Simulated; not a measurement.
Question: The table gives one normalised radial function P(r) = r R(r) of Fr65+ in [Ar] 3d4 (r in bohr). Calculated with a radial shooting solver on a logarithmic mesh with Libxc functionals: scalar-relativistic Kohn-Sham, LDA (Slater exchange, VWN5 correlation), spin-polarised, spherical densities, finite nucleus; open shells are filled with parallel spins first (spin-orbit coupling, left out, can overturn this in heavy ions); Fermi nuclear charge, rms radius 5.6951 fm.

r	P
0.00169	0.7028
0.002097	0.7942
0.002603	0.8868
0.00323	0.9749
0.004009	1.0502
0.004976	1.1007
0.006176	1.1107
0.007665	1.0607
0.009513	0.9285
0.01171	0.7040
0.01454	0.3564
0.01804	-0.1046
0.02239	-0.6453
0.02779	-1.1880
0.03449	-1.6044
0.0428	-1.7297
0.05312	-1.4087
0.06593	-0.5789
0.08118	0.5893
0.1007	1.8590
0.125	2.7345
0.1552	2.8740
0.1926	2.2941
0.239	1.3821
0.2967	0.6061
0.3682	0.1827
0.457	0.0350

Which n and l does it have? It may be an empty orbital.

Answer: n = 3, l = 0: the number of nodes gives n - l - 1 = 2, the rise at small r (about r^(l+1), flatter next to the nucleus through relativity) gives l, and the extent must fit the shell. The curve is that of 3s down; the table hardly tells the two spins apart. 3s down: eigenvalue -8803.4 eV, 2 radial nodes at r = 0.0172, 0.0735 bohr, <r> = 0.154 bohr, 90 % of the charge inside 0.224 bohr.

Cost: the calculation behind this took 0.13 s of wall time on one thread (processor not recorded).
